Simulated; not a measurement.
Ac III, 87 electrons, occupied as [Rn] 7s1. Method: scalar-relativistic Kohn-Sham, BLYP, spin-polarised, spherical densities, finite nucleus; open shells are filled with parallel spins first (spin-orbit coupling, left out, can overturn this in heavy ions); Fermi nuclear charge, rms radius 5.6697 fm; computed with a radial shooting solver on a logarithmic mesh with Libxc functionals.

Local quantities along the radius. ELF = 1/(1 + alpha^2) is the electron localisation function; alpha = (tau - tau_W)/tau_unif compares the Pauli kinetic energy density with that of the uniform gas (summed over spins). tau is taken from the large components.

```
   r/bohr * ELF (the largest magnitude, 1, reaches the edge; | marks zero)
 0.001064 |                                                      *
 0.001453 |                                                      *
 0.001986 |                                                      *
 0.002735 |                                                      *
 0.003736 |                                                      *
 0.005145 |                                                      *
 0.007029 |                                                     *
 0.009602 |                                                 *
  0.01322 |                                   *
  0.01807 |                   *
  0.02468 |                     *
  0.03399 |                                   *
  0.04643 |                                       *
  0.06343 |                          *
  0.08735 |                    *
   0.1193 |                                    *
   0.1643 |                              *
   0.2245 |                *
   0.3067 |                                     *
   0.4224 |                               *
   0.5771 |                 *
   0.7884 |                                   *
    1.086 |                        *
    1.483 |                        *
    2.026 |                                     *
    2.791 |                   *
    3.812 |                         *
     5.25 |                                                  *
    7.172 |                                                     *
    9.798 |                                                      *
```

On this mesh the ELF has minima near r = 0.021, 0.074, 0.22, 0.58, 1.3, 3.3 bohr, which separate the shells, and maxima near 0.046 (0.73), 0.14 (0.70), 0.36 (0.71), 0.79 (0.65), 2.0 (0.68).

The calculation behind this took 0.32 s (wall time) on one thread (processor not recorded).
